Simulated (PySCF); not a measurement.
B(F)(Me)2(OH2) (C₂H₈BFO), SMILES CB(C)F.O (of its parts, which are bonded in the computed structure), neutral, multiplicity 1. Heavy atoms are numbered as in [B:1]([F:2])([CH3:3])[CH3:7].[OH2:11]. Hydrogens are named by the atom that carries them.

The structure is a stationary point at B3LYP-D3(BJ)/def2-SVP. The structure was generated by enumeration; whether it is a known compound was not checked.

These are r2SCAN/def2-TZVP (PySCF) values and carry that method's errors.

ESP charges are fitted to the potential on shells at 1.4 to 2.0 van der Waals radii. Atomic charges (e), one atom of each kind:

```json
[
 {"atom": "B1", "meta-Löwdin": "0.42", "ESP fit": "0.99", "Mulliken": "0.30"},
 {"atom": "F2", "meta-Löwdin": "-0.38", "ESP fit": "-0.49", "Mulliken": "-0.32"},
 {"atom": "C3 (CH3)", "meta-Löwdin": "-0.49", "ESP fit": "-0.73", "Mulliken": "-0.43"},
 {"atom": "H on C3", "meta-Löwdin": "0.10", "ESP fit": "0.14", "Mulliken": "0.09"},
 {"atom": "O11 (OH2)", "meta-Löwdin": "-0.51", "ESP fit": "-0.70", "Mulliken": "-0.46"},
 {"atom": "H on O11", "meta-Löwdin": "0.37", "ESP fit": "0.41", "Mulliken": "0.35"}
]
```

Problem. Give the Mayer and Wiberg (Löwdin basis) orders of the bonds. (The exact figures need the calculation; the answer reports its results.)

Solution. 
| bond | Mayer | Wiberg |
|---|---|---|
| B1–F2 | 1.11 | 1.88 |
| B1–C3 | 1.01 | 1.29 |
| B1–C7 | 1.01 | 1.29 |
